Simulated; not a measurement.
CH6OS2Si, SMILES `CS[SiH](O)S`. The species carries charge 0 and has multiplicity 1. All single points use the PBE0-D4/def2-TZVP geometry. It is one conformer, not always the lowest.

```xyz
11

C    -1.651    0.412   -1.008
S    -0.251    1.256   -0.209
Si    0.871   -0.442    0.382
O     0.238   -1.300    1.628
S     2.783    0.290    0.980
H    -2.237   -0.147   -0.281
H    -2.276    1.189   -1.447
H    -1.304   -0.253   -1.799
H     0.907   -1.418   -0.729
H     0.104   -0.827    2.453
H     2.815    1.239    0.029
```

**Question.** What is the dipole moment at PBE/def2-TZVPP? (Best estimate.)

**Answer.** Computed: 1.60 D, with components (-1.52, 0.35, -0.39) D in this frame, pointing from negative to positive charge.

**Question.** And with r2SCAN, B3LYP, ωB97M-V? (An estimate is asked.)

**Answer.** Computed: r2SCAN 1.68 D, B3LYP 1.60 D, ωB97M-V 1.60 D.

**Question.** Give the Mulliken charges with PBE, ωB97M-V, B3LYP in def2-TZVPP. (An estimate is asked.)

**Answer.** Computed: 
| atom | PBE | ωB97M-V | B3LYP |
| --- | --- | --- | --- |
| C1 | -0.26 | -0.35 | -0.28 |
| S2 | -0.21 | -0.18 | -0.22 |
| Si3 | 0.46 | 0.44 | 0.56 |
| O4 | -0.34 | -0.37 | -0.39 |
| S5 | -0.26 | -0.25 | -0.27 |
| H6 | 0.13 | 0.15 | 0.13 |
| H7 | 0.12 | 0.14 | 0.12 |
| H8 | 0.13 | 0.14 | 0.13 |
| H9 | -0.08 | -0.03 | -0.08 |
| H10 | 0.19 | 0.18 | 0.19 |
| H11 | 0.12 | 0.13 | 0.12 |

B3LYP here is the variant with VWN-RPA as its local correlation; programs differ in this.

Wall-clock times of runs on this molecule (11 atoms): PBE0-D4/def2-TZVPP single point, 4.1 s; wB97M-V/def2-TZVPP single point, 14 s; PBE0-D4/def2-TZVP relaxation, 51 s. They ran on 4 threads of Arm Neoverse V1. The hosts were shared, so the times are rough. The program was a development build.
